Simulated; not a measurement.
Q: These are the eigenvalues of the occupied orbitals of an atom or ion with whole-number occupations (Ry). Method: Dirac Kohn-Sham, BLYP, spin-unpolarised, spherical densities, point nucleus; computed with a radial shooting solver on a logarithmic mesh with Libxc functionals.

| orbital | eigenvalue |
|---|---|
| 1s1/2 | -11894.36 |
| 2s1/2 | -2343.748 |
| 2p1/2 | -2266.774 |
| 2p3/2 | -1708.540 |
| 3s1/2 | -615.7307 |
| 3p1/2 | -581.2803 |
| 3p3/2 | -448.2524 |
| 3d3/2 | -397.7247 |
| 3d5/2 | -373.3328 |
| 4s1/2 | -168.9948 |
| 4p1/2 | -153.0050 |
| 4p3/2 | -116.1092 |
| 4d3/2 | -92.03732 |
| 4d5/2 | -85.72563 |
| 4f5/2 | -54.01867 |
| 4f7/2 | -52.21627 |
| 5s1/2 | -40.73496 |
| 5p1/2 | -33.97858 |
| 5p3/2 | -23.99508 |
| 5d3/2 | -14.40379 |
| 5d5/2 | -12.95583 |
| 6s1/2 | -6.46837 |
| 6p1/2 | -4.33581 |
| 6p3/2 | -2.64641 |
| 5f5/2 | -2.13468 |
| 5f7/2 | -1.88947 |
| 7s1/2 | -0.61311 |
| 6d3/2 | -0.48065 |
| 7p1/2 | -0.24892 |

Which element is it, and in what charge state? The configuration may be excited. Open shells, if any, fill j = l - 1/2 first.

A: Z = 105, dubnium, charge 0: Db in [Rn] 5f14 6d1 7s2 7p2. The list shows which subshells hold electrons but not how many an open one holds; the 1s level, -5947.2 hartree, gives Z - s = 109.1 by -(Z - s)^2/2, which with screening and relativity narrows Z to a few neighbours, and the depths of the outer levels then fix element, charge and occupations together.

The run behind this needed 0.33 s (wall time) on one thread (processor not recorded).
